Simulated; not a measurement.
Species: Rb II. Configuration: [Ar] 3d9 4s2 4p6 5p1 (not the ground configuration).

All-electron calculation, scalar-relativistic Kohn-Sham, LDA (Slater exchange, Perdew-Wang correlation), spin-polarised, spherical densities, finite nucleus; open shells are filled with parallel spins first (spin-orbit coupling, left out, can overturn this in heavy ions); Fermi nuclear charge, rms radius 4.2036 fm. Program: a radial shooting solver on a logarithmic mesh with Libxc functionals.

Energy parts (hartree):
total: -2973.21290
kinetic: 3044.23563
electron-nucleus: -7136.77869
Hartree: 1215.17617
exchange-correlation: -95.84601

Orbitals (lengths in bohr, moments of r in powers of bohr; r(90%) holds 90 % of the orbital's charge):
| orbital | occ. | eigenvalue (hartree) | r(90%) | <1/r> | <r^2> |
|---|---|---|---|---|---|
| 1s up | 1 | -552.7872 | 0.0722 | 37.83 | 0.002193 |
| 1s down | 1 | -552.7856 | 0.0722 | 37.83 | 0.002193 |
| 2s up | 1 | -74.97383 | 0.275 | 8.419 | 0.03739 |
| 2s down | 1 | -74.92678 | 0.275 | 8.422 | 0.03737 |
| 2p up | 3 | -66.65934 | 0.253 | 8.234 | 0.02947 |
| 2p down | 3 | -66.62281 | 0.253 | 8.236 | 0.02945 |
| 3s up | 1 | -11.99206 | 0.752 | 2.832 | 0.2952 |
| 3s down | 1 | -11.92895 | 0.753 | 2.828 | 0.2958 |
| 3p up | 3 | -9.32166 | 0.779 | 2.685 | 0.3074 |
| 3p down | 3 | -9.25908 | 0.781 | 2.681 | 0.3083 |
| 3d up | 5 | -4.90834 | 0.827 | 2.441 | 0.3177 |
| 3d down | 4 | -4.84214 | 0.830 | 2.435 | 0.3199 |
| 4s up | 1 | -1.74479 | 2.02 | 0.9791 | 2.159 |
| 4s down | 1 | -1.73305 | 2.03 | 0.9759 | 2.169 |
| 4p up | 3 | -1.10493 | 2.37 | 0.8437 | 2.875 |
| 4p down | 3 | -1.09541 | 2.37 | 0.8415 | 2.879 |
| 5p up | 1 | -0.23297 | 6.88 | 0.2666 | 25.40 |
| 5p down | 0 | -0.20682 | 7.12 | 0.2624 | 26.73 |

The highest occupied level is 5p up at -6.340 eV. Spin moment in Bohr magnetons: 2. The spin density at the nucleus is -0.160 e/bohr^3 (1s -0.150, 2s -1.729, 3s 1.198, 4s 0.522). Summed over all electrons, <r^2> = 52.55 bohr^2, which gives a Langevin (diamagnetic) susceptibility term of -41.6 x 10^-6 cm^3/mol. The density falls to 0.001 e/bohr^3 at r = 4.65 bohr.

The run behind this needed 0.13 s of wall time on one thread (processor not recorded).
